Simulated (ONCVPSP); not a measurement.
## What one change does to a pseudopotential (Cf (Z = 98), ONCV)

| Quantity | Value |
| --- | --- |
| Element | Cf |
| Generator | ONCVPSP 4.0.1 |
| Type | optimised norm-conserving Vanderbilt (ONCV) |
| Functional | PBE |
| Relativity | fully relativistic |
| Frozen core | [Xe] 4f14 5d10 |
| Valence charge | 20 |
| Reference configuration | 5f9.5 6s2 6p6 6d0.5 7s2 |
| Partial waves | 6s+7s: rc 2.15 bohr, ncon 3, nbas 6, qcut 6.2 1/bohr, 2 projectors; 6p: rc 2.00 bohr, ncon 4, nbas 8, qcut 6.9 1/bohr, 2 projectors, debl 2 Ha; 6d: rc 3.80 bohr, ncon 3, nbas 8, qcut 4.7 1/bohr, 2 projectors, debl 0.5 Ha; 5f: rc 1.55 bohr, ncon 3, nbas 7, qcut 9.6 1/bohr, 2 projectors, debl 1.4 Ha |
| Local potential | polynomial inside 1.25 bohr (lpopt 2, dvloc0 2 Ha) |
| Core correction | Teter function, fcfact 5.5, rcfact 1 |

Open shells are filled in proportion to 2j + 1.

Change: f: rc 1.5.

Cutoffs: the cutoffs (Ha) at which the residual kinetic energy of the hardest occupied pseudo-wave falls to 1 and 0.1 mHa per electron; they do not see the model core or the augmentation charge, which bear on the density cutoff. Errors are all-electron minus pseudo energies relative to the spin-unpolarised reference configuration.

**Question.** How do hardness, ghosts and transferability respond?

**Answer.** The potential gets harder (41 Ha and 46 Ha → 42 Ha and 57 Ha); both files keep a bound ghost (d); of the 3 tests that both files solve, the error grows in 0 and shrinks in 2 by more than 15 % and 0.3 meV (median size 6.5 → 5.4 meV). A smaller radius makes the pseudo-wave follow the all-electron one further in, where it bends more sharply, so more plane waves are needed.

```tsv
quantity	base	changed
cutoff, loose	41 Ha	42 Ha
cutoff, tight	46 Ha	57 Ha
loose cutoff by channel	s 13 Ha, p 16 Ha, d 5.6 Ha, f 41 Ha	s 13 Ha, p 16 Ha, d 5.6 Ha, f 42 Ha
bound ghosts	d5/2	d5/2
GHOST(+) flags under 300 eV	s at 127.1 eV	s at 127.1 eV
tests with a reliable result	3 of 4	3 of 4
error for 5f10 6s2 6p6 6d0 7s2, meV [ΔE -1.96 eV]	+0.9	+0.1
error for 5f10 6s2 6p6 6d0 7s1, meV [ΔE 4.66 eV]	+6.5	+5.4
error for 5f10 6s1 6p6 6d0 7s2, meV [ΔE 59.64 eV]	+41	+41
s: phases at 2.19 bohr within 0.05 rad from the reference energy up to (Ha; the scan ends near 5)	4.0	4.0
p3/2: phases at 2.02 bohr within 0.05 rad from the reference energy up to (Ha; the scan ends near 5)	to the end of the scan	to the end of the scan
p1/2: phases at 2.02 bohr within 0.05 rad from the reference energy up to (Ha; the scan ends near 5)	to the end of the scan	to the end of the scan
d5/2: phases at 3.86 bohr within 0.05 rad from the reference energy up to (Ha; the scan ends near 5)	2.3	2.3
d3/2: phases at 3.86 bohr within 0.05 rad from the reference energy up to (Ha; the scan ends near 5)	2.3	2.3
rms error of d²Exc/dni dnj with the model core, mHa	4.26	4.26
```

 A true bound ghost makes a file unfit for plane-wave use even where its test errors are small: the radial tests pick states by their node count and pass the ghost by.

Timing: of two timed runs behind this, the shorter took 8.9 s of wall time and the longer 9.1 s, on one thread (processor not recorded).
